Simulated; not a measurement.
Relaxation path of Cl2HSi (intended: SMILES Cl[SiH]Cl) (positions of Cl1 and Si2 exchanged). Level of theory: PBE0/def2-TZVP, unrestricted.

```xyz
4

Cl     0.0047     0.1836     0.4297
Si    -1.6533    -0.8447    -0.1039
Cl     1.6577    -0.8369    -0.1334
H     -0.0092     1.4980    -0.1924
```
Charge 0, spin multiplicity 2.

Energy above the end point at the optimiser's evaluations (trial steps that it rejected included):

(evaluation, kcal/mol): (1, 133.00); (2, 100.01); (3, 85.34); (4, 81.21); (5, 78.10); (6, 73.08); (7, 60.04); (8, 37.62); (9, 14.11); (10, 7.53); (11, 3.07); (12, 0.49); (13, 0.31); (14, 0.16); (15, 0.07); (16, 0.01); (17, 0.01); (18, 0.00); (19, 0.00); (20, 0.00); (21, 0.00)

Distances along the way (Å):

| evaluation | Cl1–H4 | Si2–Cl3 | Si2–H4 | Cl3–H4 |
|---|---|---|---|---|
| 1 | 1.45 | 3.31 | 2.86 | 2.87 |
| 5 | 1.31 | 4.08 | 2.91 | 2.62 |
| 9 | 1.76 | 3.65 | 2.89 | 1.43 |
| 13 | 2.45 | 4.13 | 3.10 | 1.29 |
| 17 | 2.50 | 4.55 | 3.51 | 1.29 |
| 21 | 2.51 | 4.64 | 3.58 | 1.29 |

Outcome: it ends as a complex of ClSi + ClH (closest contact Cl1···H4 2.5 Å); minimum of the loosely bound pieces (Cs). Which piece holds the spin is not read from the run. Distances between the pieces and their soft modes are only loosely converged. Another start of this set ends 50.4 kcal/mol lower at this level (the intended structure, SMILES Cl[SiH]Cl; Cs). <S²> = 0.76.
